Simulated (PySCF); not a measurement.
Bond energies at r²SCAN/def2-TZVPP beside a composite method

PySCF, lowest determinants of a PBE0 search. The composite is CCSD(T) extrapolated to the basis-set limit from two correlation-consistent sets, with core-valence (CV) and scalar-relativistic (SR) terms as its label shows; it has no spin–orbit coupling and nothing beyond (T).

| species | state (unpaired electrons) | De r²SCAN (eV) | De composite (eV) | composite | dissociates to |
| --- | --- | --- | --- | --- | --- |
| CsF | singlet (closed shell) | 5.19 | 5.28 | CCSD(T)/CBS(DT)+CV | Cs + F |
| KBr | singlet (closed shell) | 4.07 | 3.94 | CCSD(T)/CBS(DT) | K + Br |
| Rb2 | singlet (closed shell) | 0.32 | 0.51 | CCSD(T)/CBS(DT) | Rb + Rb |
| AsS | doublet (π ↑) | 4.09 | 3.80 | CCSD(T)/CBS(DT) | As + S |
| GaBr | singlet (closed shell) | 4.49 | 4.35 | CCSD(T)/CBS(DT)+CV | Ga + Br |
| LiSi | quartet (σ ↑, π ↑↑) | 1.94 | 1.88 | CCSD(T)/CBS(TQ)+CV+SR | Li + Si |
| AtI | singlet (closed shell) | 1.91 | 1.91 | CCSD(T)/CBS(TQ) | At + I |
| NaBr | singlet (closed shell) | 3.87 | 3.78 | CCSD(T)/CBS(DT)+CV | Na + Br |

Problem. Does r²SCAN bind more or less than the composite, by how much on average, and where is the difference largest?

Solution. r²SCAN/def2-TZVPP binds more on average, method and basis taken together: the mean signed difference is +0.05 eV and the mean absolute one 0.12 eV; it is largest for AsS (+0.29 eV).

The molecules are drawn from runs that passed checks on state, spin purity and fit, so the hardest cases are missing and the errors look smaller than over all diatomics.

Correlated steps freeze the inner cores (6 to 28 orbitals); shallow outer-core shells are correlated. Closed-shell solutions of metal pairs were not tested for spin polarisation, which can lower them a little. Weak bonds: Rb2. Basis-set superposition, not corrected here, can be much of De in a small basis, most of all at correlated wavefunction levels. Functionals without a dispersion term scatter widely for such bonds, and LDA overbinds them. These are scalar-relativistic numbers at best; spin–orbit coupling would shift them, the dissociation energy most. Where the molecule has an RHF reference, its open-shell atoms are computed with UHF. States were picked by a PBE0 search and need not be the measured ground states.
